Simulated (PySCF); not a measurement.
## TDDFT excited states: C4H7O2P

Species: C4H7O2P.
SMILES: `C#CC[P@@](C)(=O)O`

The calculation used TDDFT wB97X-D/def2-SVPD, vertical, gas phase, core orbitals frozen in the response in PySCF. The structure is a single GFN2-xTB conformer in the gas phase; no vibrational or solvent corrections. Torsions of this conformer, `[CH:1]#[C:2][CH2:3][P@@:4]([CH3:5])(=[O:6])[OH:7]`: C2–C3–P4–C5 53°, H–O7–P4–C3 -120°.

| state | E (eV) | ν̃ (cm⁻¹) | f | \|μ\| (D) | main configurations (H = HOMO, L = LUMO) |
| --- | --- | --- | --- | --- | --- |
| S1 | 6.63 | 53510 | 0.0010 | 0.20 | H-1→L+1 (41%), H→L+2 (24%) |
| S2 | 6.85 | 55270 | 0.020 | 0.87 | H→L+1 (39%), H-1→L+2 (33%), H-1→L+1 (9%) |
| S3 | 6.88 | 55510 | 0.0029 | 0.33 | H→L+2 (38%), H-1→L+1 (34%), H-3→L+2 (8%) |
| S4 | 7.54 | 60850 | 0.0053 | 0.43 | H→L (86%) |
| S5 | 7.97 | 64300 | 0.034 | 1.06 | H-1→L (59%), H-1→L+3 (13%) |
| S6 | 8.04 | 64860 | 0.030 | 0.99 | H→L+3 (22%), H→L+1 (13%), H-2→L+1 (9%) |
| S7 | 8.09 | 65210 | 0.085 | 1.66 | H-2→L (36%), H→L+3 (18%), H→L+6 (11%) |
| S8 | 8.23 | 66360 | 0.079 | 1.59 | H-2→L (36%), H-3→L (22%), H→L+3 (13%) |

Triplets (Tamm–Dancoff): T1 5.53 eV, H→L+1 (38%), H-1→L+2 (24%), H-3→L+1 (12%); T2 6.10 eV, H-1→L+2 (44%), H→L+1 (21%); T3 6.11 eV, H-1→L+1 (37%), H→L+2 (25%).

The lowest singlet comes at 187 nm (640 kJ/mol) in the vacuum ultraviolet; it is very weak; its leading configuration is HOMO-1→LUMO+1 (41%). The most intense listed level is S7 at 8.09 eV (153 nm, f = 0.085), 1.45 eV above S1. Löwdin shares by element: HOMO carbon 52% or more, oxygen 26% or more (atoms not listed hold the other 22%); LUMO carbon 32% or more, oxygen 18% or more (atoms not listed hold the other 50%). Of the 8 states listed, 5 reach f = 0.01 and none stays under 0.0005. Weighted by f, the mean energy of these states is 7.98 eV. The listed states span 1.59 eV, and the widest gap between neighbours is 0.66 eV (S3 to S4). Singlets were solved by full linear response, triplets in the Tamm–Dancoff approximation.

The TDDFT wB97X-D/def2-SVPD run behind this (14 atoms in its input) needed 35 s of wall time on one thread of Arm Neoverse V2, with a peak memory of 0.85 GiB. The host was shared, so the time is rough.
